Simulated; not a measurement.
Ideal-gas functions of BrClGeH (`[Cl][GeH][Br]`) radical at 298.15 K and 1 bar, from a frequency run at PBE0-D4/def2-TZVP.

Molar mass 188.98 g/mol, point group C1 (symmetry number 1), electronic degeneracy 2, moments of inertia 71.502, 360.514, 428.549 u Å². Harmonic wavenumbers (cm⁻¹, unscaled): 117, 302, 419, 563, 640, 2027.

Use S(trans) = R[1.5 ln M + 2.5 ln T − 1.1517]; rotational temperatures θ = 24.2544 K / I; S(rot) = R[ln(√π/σ · √(T³/θAθBθC)) + 1.5]; for each mode x = 1.438777 ν̃/T, S = R[x/(eˣ − 1) − ln(1 − e⁻ˣ)] and H = RT x/(eˣ − 1); 1 cm⁻¹ = 0.0119627 kJ/mol; R = 8.31446 J/(mol·K).

Task: By hand: the entropy, in J/(mol·K).

Result: Translation 174.2. Rotation: θ = 0.3392, 0.0673, 0.0566 K, giving 115.9. Vibration, mode by mode: 13.18, 5.88, 3.75, 2.17, 1.61, 0.01, in all 26.6. Electronic 5.8. Sum 322.5 J/(mol·K).

Task: By hand: H − E and G − E in kJ/mol, counted from the electronic energy.

Result: Zero-point energy ½ × 4068 × 0.0119627 = 24.3; thermal vibration 4.5; translation, rotation and pV give 4 RT = 9.9. H − E = 38.7 kJ/mol, and G − E = 38.7 − 298.15 × 322.5/1000 = -57.5 kJ/mol.

Vibration gives 8 % of the entropy, 13.2 J/(mol·K) of it from the mode under 150 cm⁻¹: soft modes count most, and the harmonic formula is weakest for them. The sum counts one conformer and one mirror image; others add a mixing term.

Wall times of runs on this molecule (4 atoms): PBE0-D4/def2-TZVP relaxation, 12 s; PBE0-D4/def2-TZVP vibrational analysis, 38 s. They ran on 4 threads of Intel Xeon Platinum 8375C. The hosts were shared, and the program was a development build.
